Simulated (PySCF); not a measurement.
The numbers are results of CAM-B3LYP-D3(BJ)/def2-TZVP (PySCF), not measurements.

```python
import json, numpy as np
from pyscf import gto, dft
from fastk import lowrank_exchange
atoms = """
Si    -1.143147    -0.702135    -0.044855
Si     1.180859    -0.636040    -0.053462
Si    -0.037690     1.338188     0.098318
H     -1.845778    -1.039460    -1.298195
H     -1.831584    -1.219220     1.153901
H      1.906408    -1.112919     1.140064
H      1.892217    -0.933160    -1.312044
H     -0.053546     2.062493     1.384191
H     -0.067740     2.242252    -1.067916
"""
def scf(charge, spin, dm0=None):
    mol = gto.M(atom=atoms, basis='def2-tzvp', ecp={}, charge=charge, spin=spin, verbose=4, max_memory=3780)
    mf = dft.KS(mol, xc='cam-b3lyp').density_fit(auxbasis="def2-universal-jkfit")
    mf.disp = 'd3bj'
    mf.grids.level = 3
    mf.conv_tol = 1e-8
    mf.max_cycle = 60
    mf.kernel(dm0)
    if not mf.converged:
        mf = mf.newton().run(mf.mo_coeff, mf.mo_occ).undo_soscf()
    return mf
mf = scf(0, 0)
lowrank_exchange(mf)  # same exchange matrices as the stock routine, built faster for response steps
e, occ = np.ravel(mf.mo_energy), np.ravel(mf.mo_occ)
ev = 27.211386245988
occupied, empty = np.sort(e[occ > 0]) * ev, np.sort(e[occ == 0]) * ev
print("highest occupied levels (eV):", np.round(occupied[-6:], 3))
print("lowest empty levels (eV):", np.round(empty[:6], 3))
res = dict(converged=bool(mf.converged), energy=mf.e_tot, dispersion=float(mf.get_dispersion()) if mf.do_disp() else 0.0, nlc=bool(mf.do_nlc()), nao=mf.mol.nao, cycles=mf.cycles,
           occupied=occupied[-8:].tolist(), empty=empty[:8].tolist(), dipole=mf.dip_moment().tolist(), s2=float(mf.spin_square()[0]),
           mulliken=mf.mulliken_pop(verbose=3)[1].tolist(), meta_lowdin=mf.mulliken_meta(verbose=3)[1].tolist())
mf.grids = dft.gen_grid.Grids(mf.mol).set(level=1).build()  # coarser grid for the response steps
for singlet, n in ((True, 6), (False, 3)):
    td = mf.TDA(); td.singlet = singlet; td.nstates = n; td.conv_tol = 1e-4; td.kernel(); td.analyze(verbose=3)
    res["singlets" if singlet else "triplets"] = dict(e=(td.e * ev).tolist(), converged=np.ravel(td.converged).tolist(), f=td.oscillator_strength().tolist() if singlet else None)
dm = mf.make_rdm1()
res["vertical"] = []
for charge, spin in [(1, 1)]:
    ion = scf(charge, spin, np.array([dm / 2, dm / 2]) if dm.ndim == 2 else dm.sum(0))
    res["vertical"].append(dict(charge=charge, spin=spin, energy=ion.e_tot, converged=bool(ion.converged), s2=float(ion.spin_square()[0]), homo=float(np.ravel(ion.mo_energy)[np.ravel(ion.mo_occ) > 0].max() * ev)))
json.dump(res, open("result.json", "w"))
```

Output (fastk is a local helper that only speeds up exchange builds; the second block of atomic charges is the meta-Löwdin one):

```
nuclear repulsion = 193.11572110119
number of shells = 63
number of NR pGTOs = 237
number of NR cGTOs = 147
basis = def2-tzvp
ecp = {}

******** <class 'pyscf.df.df_jk.DFRKS'> ********
method = DFRKS
initial guess = minao
damping factor = 0
level_shift factor = 0
DIIS = <class 'pyscf.scf.diis.CDIIS'>
diis_start_cycle = 1
diis_space = 8
diis_damp = 0
SCF conv_tol = 1e-08
SCF conv_tol_grad = None
SCF max_cycles = 60
direct_scf = False
XC library pyscf.dft.libxc version 7.1.2
    S. Lehtola, C. Steigemann, M. J. T. Oliveira, and M. A. L. Marques,  SoftwareX 7, 1–5 (2018)
XC functionals = cam-b3lyp
    T. Yanai, D. P. Tew, and N. C. Handy,  Chem. Phys. Lett. 393, 51 (2004)
radial grids:
    Treutler-Ahlrichs [JCP 102, 346 (1995); DOI:10.1063/1.469408] (M4) radial grids

becke partition: Becke, JCP 88, 2547 (1988); DOI:10.1063/1.454033
grids dens level: 3
symmetrized grids: False
small_rho_cutoff = 0
Initial guess from minao.
tot grids = 116392
******** <class 'pyscf.df.df.DF'> ********
auxbasis = def2-universal-jkfit
Create RSH-DF object <pyscf.df.df.DF object at 0xb88f0434850> for omega=0.33
******** <class 'pyscf.df.df.DF'> ********
auxbasis = auxmol.basis = def2-universal-jkfit
Calc dispersion correction with DFTD3.
Parameters: xc=cam-b3lyp, version=d3bj, atm=False
init E= -872.019767827524
  HOMO = -0.250784824664554  LUMO = -0.0484655583919267  gap/eV = 5.50539
cycle= 1 E= -872.066021684233  delta_E= -0.0463  |g|= 0.17  |ddm|= 2.18
  HOMO = -0.304349645642753  LUMO = -0.0049273770612217  gap/eV = 8.14769
cycle= 2 E= -872.0749956111  delta_E= -0.00897  |g|= 0.0658  |ddm|= 0.193
  HOMO = -0.295476880834768  LUMO = 0.00418078701533453  gap/eV = 8.15410
cycle= 3 E= -872.075701682307  delta_E= -0.000706  |g|= 0.0186  |ddm|= 0.0647
  HOMO = -0.298980702707674  LUMO = 0.00206472698693894  gap/eV = 8.19186
cycle= 4 E= -872.075808548835  delta_E= -0.000107  |g|= 0.00502  |ddm|= 0.0231
  HOMO = -0.298011712029622  LUMO = 0.00314357195352599  gap/eV = 8.19485
cycle= 5 E= -872.075817760002  delta_E= -9.21e-06  |g|= 0.000505  |ddm|= 0.00499
  HOMO = -0.298157853630942  LUMO = 0.00303393037421174  gap/eV = 8.19585
cycle= 6 E= -872.075817962939  delta_E= -2.03e-07  |g|= 9.05e-05  |ddm|= 0.00101
  HOMO = -0.298136581886479  LUMO = 0.00305830322181677  gap/eV = 8.19593
cycle= 7 E= -872.075817970015  delta_E= -7.08e-09  |g|= 1.88e-05  |ddm|= 0.000214
  HOMO = -0.298139573004811  LUMO = 0.00305736472262019  gap/eV = 8.19599
Extra cycle  E= -872.075817970383  delta_E= -3.69e-10  |g|= 7.11e-06  |ddm|= 6.66e-05
converged SCF energy = -872.075817970383
highest occupied levels (eV): [-12.168 -11.655 -11.232 -11.232  -8.113  -8.113]
lowest empty levels (eV): [0.083 1.019 1.019 1.275 1.351 3.152]
Calc dispersion correction with DFTD3.
Parameters: xc=cam-b3lyp, version=d3bj, atm=False
Dipole moment(X, Y, Z, Debye):  0.00005,  0.00003, -0.00000
 ** Mulliken atomic charges  **
charge of    0Si =      0.03678
charge of    1Si =      0.03678
charge of    2Si =      0.03678
charge of    3H =     -0.01839
charge of    4H =     -0.01839
charge of    5H =     -0.01839
charge of    6H =     -0.01839
charge of    7H =     -0.01839
charge of    8H =     -0.01839
 ** Mulliken atomic charges  **
charge of    0Si =      0.12119
charge of    1Si =      0.12120
charge of    2Si =      0.12120
charge of    3H =     -0.06060
charge of    4H =     -0.06060
charge of    5H =     -0.06060
charge of    6H =     -0.06060
charge of    7H =     -0.06060
charge of    8H =     -0.06060
tot grids = 34072

******** <class 'pyscf.tdscf.rks.TDA'> for <class 'pyscf.df.df_jk.DFRKS'> ********
nstates = 6 singlet
deg_eia_thresh = 1.000e-03
wfnsym = None
conv_tol = 0.0001
eigh lindep = 1e-12
eigh level_shift = 0
eigh max_cycle = 100

Excitation energies (eV)
[4.53047911 4.53052327 5.82591458 5.96789027 5.96796975 6.11098075]

** Singlet excitation energies and oscillator strengths **
Excited State   1:      4.53048 eV    273.67 nm  f=0.0000
Excited State   2:      4.53052 eV    273.66 nm  f=0.0000
Excited State   3:      5.82591 eV    212.81 nm  f=0.0000
Excited State   4:      5.96789 eV    207.75 nm  f=0.0391
Excited State   5:      5.96797 eV    207.75 nm  f=0.0391
Excited State   6:      6.11098 eV    202.89 nm  f=0.0000

******** <class 'pyscf.tdscf.rks.TDA'> for <class 'pyscf.df.df_jk.DFRKS'> ********
nstates = 3 triplet
deg_eia_thresh = 1.000e-03
wfnsym = None
conv_tol = 0.0001
eigh lindep = 1e-12
eigh level_shift = 0
eigh max_cycle = 100

Excitation energies (eV)
[3.95804616 3.95808676 5.0801744 ]

** Triplet excitation energies and oscillator strengths **
Excited State   1:      3.95805 eV    313.25 nm  f=0.0000
Excited State   2:      3.95809 eV    313.24 nm  f=0.0000
Excited State   3:      5.08017 eV    244.06 nm  f=0.0000

nuclear repulsion = 193.11572110119
number of shells = 63
number of NR pGTOs = 237
number of NR cGTOs = 147
basis = def2-tzvp
ecp = {}

******** <class 'pyscf.df.df_jk.DFUKS'> ********
method = DFUKS
initial guess = minao
damping factor = 0
level_shift factor = 0
DIIS = <class 'pyscf.scf.diis.CDIIS'>
diis_start_cycle = 1
diis_space = 8
diis_damp = 0
SCF conv_tol = 1e-08
SCF conv_tol_grad = None
SCF max_cycles = 60
direct_scf = False
number electrons alpha = 24  beta = 23
XC library pyscf.dft.libxc version 7.1.2
    S. Lehtola, C. Steigemann, M. J. T. Oliveira, and M. A. L. Marques,  SoftwareX 7, 1–5 (2018)
XC functionals = cam-b3lyp
    T. Yanai, D. P. Tew, and N. C. Handy,  Chem. Phys. Lett. 393, 51 (2004)
radial grids:
    Treutler-Ahlrichs [JCP 102, 346 (1995); DOI:10.1063/1.469408] (M4) radial grids

becke partition: Becke, JCP 88, 2547 (1988); DOI:10.1063/1.454033
grids dens level: 3
symmetrized grids: False
small_rho_cutoff = 0
tot grids = 116392
******** <class 'pyscf.df.df.DF'> ********
auxbasis = def2-universal-jkfit
Create RSH-DF object <pyscf.df.df.DF object at 0xb88f0401a90> for omega=0.33
******** <class 'pyscf.df.df.DF'> ********
auxbasis = auxmol.basis = def2-universal-jkfit
Calc dispersion correction with DFTD3.
Parameters: xc=cam-b3lyp, version=d3bj, atm=False
init E= -872.075817970383
  alpha nocc = 24  HOMO = -0.298138395165767  LUMO = 0.00305833464237182

WARN: beta  nocc = 23  HOMO -0.298139872572214 >= LUMO -0.298138395165768

WARN: HOMO -0.298138395165767 >= LUMO -0.298138395165768

cycle= 1 E= -871.716967541165  delta_E= 0.359  |g|= 0.186  |ddm|= 0.458
  alpha nocc = 24  HOMO = -0.552219493457505  LUMO = -0.245749176033943
  beta  nocc = 23  HOMO = -0.540058407681297  LUMO = -0.419927759404329
  HOMO = -0.540058407681  LUMO = -0.419927759404  gap/eV = 3.26892
cycle= 2 E= -871.736956844762  delta_E= -0.02  |g|= 0.145  |ddm|= 0.404
  alpha nocc = 24  HOMO = -0.513057775405146  LUMO = -0.200366980515209
  beta  nocc = 23  HOMO = -0.500590877866486  LUMO = -0.362283987612292
  HOMO = -0.500590877866  LUMO = -0.362283987612  gap/eV = 3.76352
cycle= 3 E= -871.750660022704  delta_E= -0.0137  |g|= 0.0129  |ddm|= 0.137
  alpha nocc = 24  HOMO = -0.508100153916399  LUMO = -0.195396136005792
  beta  nocc = 23  HOMO = -0.495415457289925  LUMO = -0.35322635751313
  HOMO = -0.49541545729  LUMO = -0.353226357513  gap/eV = 3.86916
cycle= 4 E= -871.750840800409  delta_E= -0.000181  |g|= 0.00408  |ddm|= 0.0227
  alpha nocc = 24  HOMO = -0.508120087282387  LUMO = -0.195383994434119
  beta  nocc = 23  HOMO = -0.495492358846027  LUMO = -0.352174787368268
  HOMO = -0.495492358846  LUMO = -0.352174787368  gap/eV = 3.89987
cycle= 5 E= -871.750875011905  delta_E= -3.42e-05  |g|= 0.0015  |ddm|= 0.00832
  alpha nocc = 24  HOMO = -0.508158734439629  LUMO = -0.195533203299497
  beta  nocc = 23  HOMO = -0.495615603390611  LUMO = -0.352050478929772
  HOMO = -0.495615603391  LUMO = -0.35205047893  gap/eV = 3.90661
cycle= 6 E= -871.750878785801  delta_E= -3.77e-06  |g|= 0.000687  |ddm|= 0.0026
  alpha nocc = 24  HOMO = -0.508202486886999  LUMO = -0.195603277593071
  beta  nocc = 23  HOMO = -0.495716989710516  LUMO = -0.352016506780748
  HOMO = -0.495716989711  LUMO = -0.352016506781  gap/eV = 3.91029
cycle= 7 E= -871.750879510912  delta_E= -7.25e-07  |g|= 0.00022  |ddm|= 0.00119
  alpha nocc = 24  HOMO = -0.508186523496708  LUMO = -0.195599724728957
  beta  nocc = 23  HOMO = -0.495726825725617  LUMO = -0.352009787110001
  HOMO = -0.495726825726  LUMO = -0.35200978711  gap/eV = 3.91074
cycle= 8 E= -871.750879607679  delta_E= -9.68e-08  |g|= 7.93e-05  |ddm|= 0.000452
  alpha nocc = 24  HOMO = -0.508179430081437  LUMO = -0.195595377353664
  beta  nocc = 23  HOMO = -0.495732477509272  LUMO = -0.352008164234398
  HOMO = -0.495732477509  LUMO = -0.352008164234  gap/eV = 3.91094
cycle= 9 E= -871.750879627361  delta_E= -1.97e-08  |g|= 3.46e-05  |ddm|= 0.000216
  alpha nocc = 24  HOMO = -0.508180617034306  LUMO = -0.195595830351895
  beta  nocc = 23  HOMO = -0.495735883641547  LUMO = -0.352007371020783
  HOMO = -0.495735883642  LUMO = -0.352007371021  gap/eV = 3.91105
cycle= 10 E= -871.750879635391  delta_E= -8.03e-09  |g|= 2.86e-05  |ddm|= 0.000122
  alpha nocc = 24  HOMO = -0.508178128583168  LUMO = -0.195594278282719
  beta  nocc = 23  HOMO = -0.495733214288476  LUMO = -0.35200666550034
  HOMO = -0.495733214288  LUMO = -0.3520066655  gap/eV = 3.91100
Extra cycle  E= -871.750879641673  delta_E= -6.28e-09  |g|= 2.56e-05  |ddm|= 9.67e-05
converged SCF energy = -871.750879641673  <S^2> = 0.75826756  2S+1 = 2.0082505
```

Cost: roughly 2.7 core-minutes.
